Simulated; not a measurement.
Q: Species: the francium ion Fr3+. Configuration: [Hg] 6p4. All-electron calculation, scalar-relativistic Kohn-Sham, exchange-only LDA, spin-polarised, spherical densities, point nucleus; open shells are filled with parallel spins first (spin-orbit coupling, left out, can overturn this in heavy ions). Program: a radial shooting solver on a logarithmic mesh with Libxc functionals. Some entries of the table are withheld. Estimate them.

orbital  occ.  eigenvalue (hartree)  <1/r> (bohr^-1)
1s up       1             -3725.214            111.5
1s down     1             -3725.212            111.5
2s up       1             -682.2979            26.23
2s down     1             -682.2967            26.23
2p up       3             -576.8648            22.50
2p down     3             -576.8630            22.50
3s up       1             -169.0083            9.701
3s down     1             -169.0068            9.701
3p up       3             -139.3121            8.635
3p down     3             -139.3104            8.635
3d up       5             -111.3418            8.063
3d down     5             -111.3404            8.063
4s up       1             -41.58508            4.210
4s down     1             -41.58272            4.210
4p up       3             -31.86825            3.746
4p down     3             -31.86568            3.746
4d up       5             -21.35962            3.379
4d down     5             -21.35680            3.379
4f up       7              -9.94383            3.019
4f down     7              -9.94083            3.019
5s up       1              -9.11827            1.846
5s down     1              -9.11170            1.846
5p up       3              -6.23825            1.591
5p down     3              -6.23046            1.592
5d up       5              -3.08216            1.273
5d down     5              -3.06685            1.278
6s up       1              -1.99039           0.7586
6s down     1              -1.93196           0.7654
6p up       3              -1.34046              (1)
6p down     1              -1.27341              (2)
7s up       0              -0.68601           0.3498
7s down     0              -0.65326           0.3383
5f up       0              -0.58532           0.6059
5f down     0              -0.53314           0.6080

A: 
(1) 6p up <1/r> (bohr^-1): 0.6138
(2) 6p down <1/r> (bohr^-1): 0.6148

Timing: the run behind this needed 0.36 s (wall time) on one thread (processor not recorded).
